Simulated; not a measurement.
Gas-phase electronic energies from the program, PBE0-D4/def2-TZVP geometries. CCSD(T)/CBS is the MP2 limit (def2-TZVPP, def2-QZVPP) plus CCSD(T) − MP2 in def2-TZVPP, frozen cores. This one scheme is used for every species. Functionals use def2-TZVPP. HSE06 is defined as in plane-wave codes. One conformer a species, not always the lowest.

Consider the ligand exchange at the Si–N bond: `[SiH3]N[SiH3]` + `C[O][Al]([OH])[OH]` → `C[O][Al]([OH])[O][SiH3]` + `N[SiH3]`.

```csv
level,ΔE (eV)
B97M-V,-0.60
BHLYP-D4,-0.62
HSE06,-0.53
CCSD/def2-SVP,-0.56
MP2/def2-TZVPP,-0.55
MP2/def2-QZVPP,-0.55
SCS-MP2/def2-QZVPP,-0.58
CCSD/CBS(def2),-0.57
```

(1) What does CCSD(T)/CBS give? (An estimate is asked.)

Largest T1 diagnostic among the species: 0.012.

Answers

(1) The program gave: -0.55 eV. The listed levels differ from it by -0.05, -0.07, 0.02, -0.01, 0.00, 0.00, -0.03, -0.02 eV.

From BLYP to BHLYP (50 % exact exchange), in def2-TZVPP and without D4, ΔE moves by −0.06 eV. Leaving LDA and LC-ωPBE aside and taking each functional with its dispersion term where it has one, the values, not all of them listed here, spread over 0.16 eV, from BHLYP-D4 to revPBE-D4. In def2-TZVPP, CCSD(T) changes the Hartree–Fock value by +0.16 eV (the triples alone add +0.02 eV) and MP2 changes it by +0.17 eV.

CCSD(T)/CBS has its own doubt, a few kJ/mol and more with outer-core shells, so smaller differences from it don't rank the levels.

Wall times of runs on species here (7 to 13 atoms): revPBE-D4/def2-TZVPP single point (4 runs), 0.55 to 3.1 s each on 2 to 4 threads, plus one NVIDIA H100 GPU for one of the runs; PBE0-D4/def2-TZVP vibrational analysis (4 runs), 15 s to 2.8 min each on 2 to 4 threads, plus one NVIDIA H100 GPU for one of the runs. They ran on various AMD EPYC and Arm Neoverse processors (where recorded). Some hosts and some GPUs were shared, and the program was a development build.
